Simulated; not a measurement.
Ionisation ladder of calcium, from Ca I to Ca XX. Each ion is in the ground configuration listed by NIST, and IE = E(next ion) - E(this ion), with E = 0 for the bare nucleus. All-electron calculation, scalar-relativistic Kohn-Sham, BLYP, spin-polarised, spherical densities, finite nucleus; open shells are filled with parallel spins first; Fermi nuclear charge, rms radius 3.4776 fm. Program: a radial shooting solver on a logarithmic mesh with Libxc functionals.

| species | configuration | IE, Delta-SCF (eV) | <r> HOMO (bohr) | IE, NIST (eV) | kind | error (eV) |
|---|---|---|---|---|---|---|
| Ca I | [Ar] 4s2 | 6.077 | 4.00 | 6.113 | exp. | -0.036 |
| Ca II | [Ar] 4s1 | 12.111 | 3.55 | 11.872 | exp. | +0.239 |
| Ca III | [Ar] | 50.760 | 1.26 | 50.913 | exp. | -0.154 |
| Ca IV | [Ne] 3s2 3p5 | 67.062 | 1.21 | 67.273 | semi-emp. | -0.211 |
| Ca V | [Ne] 3s2 3p4 | 84.108 | 1.17 | 84.3 | semi-emp. | -0.232 |
| Ca VI | [Ne] 3s2 3p3 | 107.68 | 1.11 | 108.8 | semi-emp. | -1.1 |
| Ca VII | [Ne] 3s2 3p2 | 127.40 | 1.08 | 127.2 | semi-emp. | +0.2 |
| Ca VIII | [Ne] 3s2 3p1 | 147.49 | 1.05 | 147.2 | exp. | +0.2 |
| Ca IX | [Ne] 3s2 | 188.63 | 0.999 | 188.5 | semi-emp. | +0.1 |
| Ca X | [Ne] 3s1 | 212.98 | 0.974 | 211.28 | semi-emp. | +1.7 |
| Ca XI | [Ne] | 592.86 | 0.321 | 591.6 | semi-emp. | +1.3 |
| Ca XII | [He] 2s2 2p5 | 659.23 | 0.313 | 658 | semi-emp. | +1.0 |
| Ca XIII | [He] 2s2 2p4 | 726.50 | 0.306 | 729 | semi-emp. | -2.1 |
| Ca XIV | [He] 2s2 2p3 | 821.09 | 0.296 | 817 | semi-emp. | +3.9 |
| Ca XV | [He] 2s2 2p2 | 896.55 | 0.289 | 894.0 | semi-emp. | +2.5 |
| Ca XVI | [He] 2s2 2p1 | 972.29 | 0.283 | 973.7 | semi-emp. | -1.4 |
| Ca XVII | [He] 2s2 | 1083.8 | 0.322 | 1086.8 | semi-emp. | -3.0 |
| Ca XVIII | [He] 2s1 | 1160.3 | 0.317 | 1157.7 | theory | +2.5 |
| Ca XIX | [He] | 5132.0 | 0.0760 | 5128.9 | theory | +3.2 |
| Ca XX | 1s1 | 5470.2 | 0.0745 | 5469.9 | theory | +0.3 |

Reference values: NIST Atomic Spectra Database (exp. = measured, semi-emp. = semi-empirical, theory = theoretical value adopted there). Errors are taken from the NIST values before rounding. The ionisation energy per charge of the ion left behind rises most, in proportion, at Ca XIX ([He]), from 64.459 to 270.11 eV. Against the entries that are not theoretical the mean signed error is +0.1 % and the largest +2.0 %. Open shells are spherical and high-spin; term and fine-structure splittings are not resolved.

Cost: 20 timed runs behind this took 0.03 to 0.15 s of wall time each (median 0.08 s), on one thread (processor not recorded).
